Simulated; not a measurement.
Ionisation ladder of protactinium, from Pa88+ to Pa90+. Each ion is in the ground configuration listed by NIST, and IE = E(next ion) - E(this ion), with E = 0 for the bare nucleus. All-electron calculation, scalar-relativistic Kohn-Sham, exchange-only LDA, spin-polarised, spherical densities, point nucleus; open shells are filled with parallel spins first (spin-orbit coupling, left out, can overturn this in heavy ions). Program: a radial shooting solver on a logarithmic mesh with Libxc functionals.

| species | configuration | E (hartree) | IE, Delta-SCF (eV) | -e(HOMO) (eV) | HOMO | <r> HOMO (bohr) | IE, NIST (eV) | kind | error (eV) |
|---|---|---|---|---|---|---|---|---|---|
| Pa88+ | [He] 2s1 | -10576.0270 | 32066 | 31898 | 2s up | 0.0560 | 31972 | theory | +94.6 |
| Pa89+ | [He] | -9397.6175 | 126912 | 126243 | 1s | 0.0138 | 126305 | theory | +607.3 |
| Pa90+ | 1s1 | -4733.6856 | 128810 | 128134 | 1s up | 0.0137 | 128507 | theory | +303.1 |

Reference values: NIST Atomic Spectra Database (exp. = measured, semi-emp. = semi-empirical, theory = theoretical value adopted there). Errors are taken from the NIST values before rounding. The ionisation energy per charge of the ion left behind rises most, in proportion, at Pa89+ ([He]), from 360.29 to 1410.1 eV. Nuclear size, the Breit interaction and QED, all absent here, shift the 1s and 2s values of heavy ions.

Cost: 3 timed runs behind this took 0.03 to 0.04 s of wall time each, on one thread (processor not recorded).
